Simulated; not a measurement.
Cost and result for the atomization energy of CH$_{9}$NOSi$_{2}$ (`CN([SiH3])[SiH2]O`) (14 atoms, 13 bonds).

```xyz
14

C     0.870    0.099   -1.300
N     0.283   -0.050    0.029
Si    0.926    0.979    1.263
Si   -1.098   -1.053    0.234
O    -2.555   -0.350   -0.079
H     0.561    1.029   -1.791
H     1.964    0.098   -1.247
H     0.579   -0.735   -1.944
H     0.227    0.679    2.536
H     0.747    2.420    0.924
H     2.389    0.742    1.405
H    -1.180   -1.447    1.656
H    -0.912   -2.203   -0.693
H    -2.802   -0.209   -0.993
```

Charge 0, multiplicity 1. The structure was optimised at the PBE0-D4/def2-TZVP level. It is one conformer, not always the lowest. Program: an electronic-structure code. All runs use 2 threads of an AMD EPYC 7R13 on a shared host and a share of an NVIDIA H100 80 GB. Times are those of one run each, without the atoms' runs, and a repeat can differ threefold. Electronic energies, without spin–orbit coupling; frozen cores. CCSD(T)/CBS adds CCSD(T) − MP2 in def2-TZVPP to the MP2 limit, and its time is that of the two runs behind it. T1 = 0.011. B3LYP takes the VWN-RPA correlation (the form of Gaussian; ORCA's B3LYP/G).

CCSD(T)/CBS is a level of theory with its own doubt, some kJ/mol a heavy atom from the limit and from the frozen cores, so smaller differences don't rank the functionals.

```csv
level,functions,wall time,atomization (kJ/mol),difference from CCSD(T)/CBS,per bond
PBE0-D4/def2-TZVPP,303,4.1 s,4845.2,-59.7,-4.6
B3LYP-D4/def2-TZVPP (with forces),303,5.5 s,4894.8,-10.1,-0.8
B2PLYP/def2-TZVPP,303,6 s,4835.1,-69.8,-5.4
ωB97X-V/def2-TZVPP,303,6.5 s,4918.2,13.3,1.0
CCSD(T)/def2-TZVPP,303,6.5 s,4768.2,-136.7,-10.5
r2SCAN-D4/def2-TZVPP (with forces),303,7 s,4874.4,-30.5,-2.3
PBE-D4/def2-TZVPP (with forces),303,8 s,4902.6,-2.3,-0.2
ωB97M-V/def2-TZVPP (with forces),303,8 s,4907.5,2.6,0.2
MP2/def2-QZVPP,581,9 s,4887.4,-17.5,-1.3
CCSD(T)/CBS(def2),–,16 s,4904.9,0.0,0.0
```

In def2-TZVPP, CCSD(T) changes the Hartree–Fock value by +1189.2 kJ/mol (the triples alone add +57.4 kJ/mol) and MP2 changes it by +1226.0 kJ/mol; breaking electron pairs costs correlation energy, which Hartree–Fock lacks. From PBE to PBE0 (25 % exact exchange), in def2-TZVPP and without D4, the atomization energy moves by −52.6 kJ/mol: exact exchange takes away binding that semilocal exchange gives to molecules. The D4 term adds +51.4 kJ/mol with B3LYP and +27.2 kJ/mol with PBE0; it sums over pairs of atoms, weighted by their polarisabilities, and B3LYP, whose exchange is more repulsive, gets the larger term.
